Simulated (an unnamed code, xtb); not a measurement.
**Relative energy of two isomers of C3H5BrClF**

Structure a: `C[C@](F)(Cl)CBr`, a singlet. Structure b: `C[C@](F)(Br)CCl`, a singlet. Both are isolated molecules in the gas phase, relaxed with r2SCAN-D4/def2-SVP, each in the lowest conformer that the search found.

Question: Which of the two would you expect CCSD(T)/def2-SVP + ΔMP2/def2-TZVPP electronic energies to favour?

Answer: Structure a; the calculation gives E(b) − E(a) = +1.46 kcal/mol.

The same difference at several levels:

| level | geometry | E(b) − E(a) (kcal/mol) | departure from the last row (kcal/mol) | job, with rough time for the two |
| --- | --- | --- | --- | --- |
| GFN2-xTB | GFN2-xTB | +2.33 | +0.87 | optimisation |
| HF/STO-3G | GFN2-xTB | +2.77 | +1.31 | single point, 0.4 s |
| r2SCAN-D4/def2-SVP//GFN2-xTB | GFN2-xTB | +1.51 | +0.05 | single point, 3.2 s |
| r2SCAN-D4/def2-SVP | r2SCAN-D4/def2-SVP | +1.56 | +0.10 | optimisation, 28 s |
| HF/def2-SVP | r2SCAN-D4/def2-SVP | +2.13 | +0.67 | part of the CCSD(T) run |
| MP2/def2-SVP | r2SCAN-D4/def2-SVP | +1.98 | +0.52 | part of the CCSD(T) run |
| CCSD(T)/def2-SVP | r2SCAN-D4/def2-SVP | +1.96 | +0.50 | single point |
| CCSD(T)/def2-SVP + ΔMP2/def2-TZVPP | r2SCAN-D4/def2-SVP | +1.46 |  | single point, 51 s |

As drawn, both hold the same kinds of bond in the same numbers.

The levels shown agree on the order. The largest departure from CCSD(T)/def2-SVP + ΔMP2/def2-TZVPP is that of HF/STO-3G, 1.31 kcal/mol. The last row adds to CCSD(T) the change of the MP2 difference between the two basis sets, here −0.50 kcal/mol.

With thermal terms from frequencies at re-optimised GFN2-xTB minima (ideal gas, soft modes damped towards free rotors, one conformer each, 298.15 K, 1 atm): the zero-point term adds −0.07 kcal/mol; ΔH is +1.43 and ΔG +1.40 kcal/mol.

The correlated steps freeze 18 core orbitals; the filled d shell of Br is correlated, in a basis made for valence electrons. Programs: unnamed code, xtb 6.7.1; the last row on 4 threads of Arm Neoverse V1 on a shared host.
